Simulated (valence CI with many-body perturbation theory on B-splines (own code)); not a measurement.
**Cf²⁴⁺: calculated level list**

Method: valence CI with perturbative core correlation (CI+MBPT): six valence electrons over a frozen Dirac-Fock core [Xe] 4f14, a basis of 7 s, 7 p, 8 d, 6 f, 4 g, 1 h functions for each j, with the one-electron correlation potential Σ1, the two-electron term Σ2, the three-electron term Σ3, Breit, model QED; selected CI, second order for the rest, scaled by the run's own slope (own B-spline code, finite nucleus).

No measured spectrum was set against this ion. As an estimate, terms of the open shell hold to 2 to 4 % of their energy, and close levels can change places. Not all symmetries were solved, so the list stops early. Among the levels kept, up to 570 cm⁻¹ of a level comes from second order outside the variational space, and about a tenth of that is noise between levels of different J, which matters for small intervals. Only levels of the ground parity were solved; by the run's estimate the other parity begins above the list, which can be wrong where configurations are misplaced.

Levels 1 to 5 of 5, with energies above the lowest level, (5d3/2^4 5d5/2^2) J=4. "Leading %" is the weight of the configuration and term that name the level; weights of strongly mixed levels are sums over their largest components and can fall short. In the jj column 3d3/2^4 stands for four electrons in 3d with j = 3/2. Lifetimes count E1, E2, E3, M1 and M2 decay at the calculated energies, and are blank where another channel may lead or the interval is too uncertain; long ones can be off by a factor of two.

| No. | Configuration | Term | J | E (cm⁻¹) | Leading % | Leading jj | Lifetime | Second component |
| --- | --- | --- | --- | --- | --- | --- | --- | --- |
| 1 | 5d⁶ | ³F | 4 | 0.0 | 40 | 5d3/2^4 5d5/2^2 (97 %) |  | 32 % 5d⁶ ⁵D |
| 2 | 5d⁶ | ³P | 2 | 13935 | 38 | 5d3/2^4 5d5/2^2 (96 %) | 394 s | 21 % 5d⁶ ³D |
| 3 | 5d⁶ | ³P | 0 | 48089 | 54 | 5d3/2^4 5d5/2^2 (92 %) | 1.21 s | 29 % 5d⁶ ¹S |
| 4 | 5d⁶ | ⁵D | 3 | 109700 | 63 | 5d3/2^3 5d5/2^3 (96 %) | 28.8 μs | 23 % 5d⁶ ³F |
| 5 | 5d⁶ | ⁵D | 4 | 113880 | 44 | 5d3/2^3 5d5/2^3 (96 %) | 30.6 μs | 22 % 5d⁶ ³H |

The ionisation energy to 5d⁵ ⁴P5/2 of the next ion comes out as 663.83 eV (NIST: 662 ± 4 eV (theoretical)). All 5 levels together are meant to be complete up to 118910 cm⁻¹.

The calculation behind this took 38 min (wall time) on one thread of Intel Xeon at 2.3 GHz. The host was shared with other jobs, which can slow a run.
